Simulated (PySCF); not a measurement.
Lowest singlet excitation (eV) of eight silicon and germanium compounds: TDA-PBE beside TDA-M06-2X, computed with PySCF for isolated molecules in the bases named; differences from unrounded values. The eight are the first of their class met in an unordered collection, after screening for sound electronic states; none was chosen by its value. Each molecule has one DFT geometry for both levels.

```json
[
 {"molecule": "BClGe2H6, SMILES Cl[B]([GeH3])[GeH3]", "basis": "def2-SVPD", "TDA-M06-2X": "3.13", "TDA-PBE": "(withheld)", "difference": "(withheld)"},
 {"molecule": "C2H6GeO2, SMILES C(=C)[O][GeH2][OH]", "basis": "def2-SVPD", "TDA-M06-2X": "6.20", "TDA-PBE": "(withheld)", "difference": "(withheld)"},
 {"molecule": "Ge(OH)4 (GeH₄O₄), SMILES [OH][Ge]([OH])([OH])[OH]", "basis": "def2-SVPD", "TDA-M06-2X": "7.88", "TDA-PBE": "6.10", "difference": "-1.79"},
 {"molecule": "C2H6O2Si, SMILES O[SiH]1COC1", "basis": "def2-SVPD", "TDA-M06-2X": "6.53", "TDA-PBE": "(withheld)", "difference": "(withheld)"},
 {"molecule": "C₄H₇ClSi, SMILES CC([SiH3])=C=CCl", "basis": "def2-SVPD", "TDA-M06-2X": "4.57", "TDA-PBE": "4.22", "difference": "-0.36"},
 {"molecule": "C4H10Si2, SMILES C=C[SiH2]/C=C/[SiH3]", "basis": "def2-SVPD", "TDA-M06-2X": "5.56", "TDA-PBE": "4.95", "difference": "-0.61"},
 {"molecule": "dihydroxy(hydroxysilyl)silane (H₆O₃Si₂), SMILES O[SiH2][SiH](O)O", "basis": "def2-SVPD", "TDA-M06-2X": "6.23", "TDA-PBE": "5.46", "difference": "-0.77"},
 {"molecule": "BF₂H₃O₂Si, SMILES B(O)([SiH](F)F)O", "basis": "def2-SVPD", "TDA-M06-2X": "6.53", "TDA-PBE": "5.91", "difference": "-0.62"}
]
```

Complete the blanks. (Estimate from the structure and the level; the computed values follow.)


- C2H6GeO2, SMILES C(=C)[O][GeH2][OH], TDA-PBE: 4.73
- C2H6GeO2, SMILES C(=C)[O][GeH2][OH], difference: -1.47
- C2H6O2Si, SMILES O[SiH]1COC1, TDA-PBE: 4.95
- C2H6O2Si, SMILES O[SiH]1COC1, difference: -1.59
- BClGe2H6, SMILES Cl[B]([GeH3])[GeH3], TDA-PBE: 3.07
- BClGe2H6, SMILES Cl[B]([GeH3])[GeH3], difference: -0.05

TDA-PBE lies below TDA-M06-2X in 8 and above it in 0 of the eight; the mean signed difference is -0.91 and the largest -1.79 eV.
